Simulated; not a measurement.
Effect of the nuclear size on the rutherfordium ion Rf+, [Rn] 5f14 6d1 7s2. Calculated with a radial shooting solver on a logarithmic mesh with Libxc functionals: Dirac Kohn-Sham, PBE, spin-unpolarised, spherical densities, finite nucleus; open shells are shared between the two j in proportion to 2j + 1; Fermi nuclear charge, rms radius 5.95 fm. The rms radius is varied about that value; shifts are against it.

\begin{tabular}{lrrrrrrrrr}
rms radius (fm) & total energy shift (eV) & density at nucleus (e/bohr^3) & 1s1/2 shift (meV) & 2s1/2 shift (meV) & 6s1/2 shift (meV) & 6p1/2 shift (meV) & 7s1/2 shift (meV) & 6d5/2 shift (meV) & 7p1/2 (empty) shift (meV) \\ \hline
4.965 & -371 & 1.974e+07 & -138000 & -26600 & -98.9 & -3.26 & -8.50 & 5.53 & 2.02 \\
5.4115 & -206 & 1.849e+07 & -76100 & -14700 & -54.7 & -1.82 & -4.71 & 3.06 & 1.12 \\
5.9532 & 0 & 1.719e+07 & 0.000 & 0.000 & 0.000 & 0.000 & 0.000 & 0.000 & 0.000 \\
6.233 & 108 & 1.66e+07 & 40000 & 7720 & 28.7 & 0.968 & 2.47 & -1.61 & -0.586 \\
7.0426 & 427 & 1.511e+07 & 158000 & 30500 & 113 & 3.87 & 9.75 & -6.35 & -2.31 \\
\end{tabular}

Slopes of the eigenvalues against <r^2> in GHz/fm^2, as finite differences over the two radii next to the reference (eigenvalue slopes, not the field-shift constants of lines): 1s1/2 2940000, 2s1/2 567000, 6s1/2 2110, 6p1/2 70.4, 7s1/2 181, 6d5/2 -118, 7p1/2 (empty) -43.1.

Time and hardware: 5 timed runs behind this needed 0.31 to 0.33 s of wall time each (median 0.32 s), on one thread (processor not recorded).
